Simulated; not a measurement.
H, configuration 1s1 (the NIST ground configuration).

Calculated with a radial shooting solver on a logarithmic mesh with Libxc functionals: Dirac Kohn-Sham, PBE, spin-unpolarised, spherical densities, point nucleus.

Energy parts (hartree):
part                    energy
total                 -0.45893
kinetic                0.44727
electron-nucleus      -0.94465
Hartree                0.28982
exchange-correlation  -0.25137

Orbitals (lengths in bohr, moments of r in powers of bohr; <r^-3> diverges for s and p1/2; r(max) is where P^2 peaks):
orbital  occ.  eigenvalue (hartree)  <r^-3>  r(max)  <r^4>
1s1/2       1              -0.23860       -   1.027  36.71

The highest occupied level is 1s1/2 at -6.493 eV. The density falls to 0.001 e/bohr^3 at r = 2.99 bohr. For comparison, the ionisation energy in NIST's Atomic Spectra Database is 13.598 eV (theoretical). In exact Kohn-Sham theory the highest level is minus the ionisation energy, but local and semilocal functionals leave it too shallow, through self-interaction and a potential that decays too fast; potentials with the right tail come closer. Summed over all electrons, <r^2> = 3.663 bohr^2, which gives a Langevin (diamagnetic) susceptibility term of -2.9 x 10^-6 cm^3/mol.

Beside tabulated values, note that spin-unpolarised runs miss the spin-polarisation part of the exchange energy of open shells.

Cost: the calculation behind this took 0.03 s of wall time on one thread (processor not recorded).
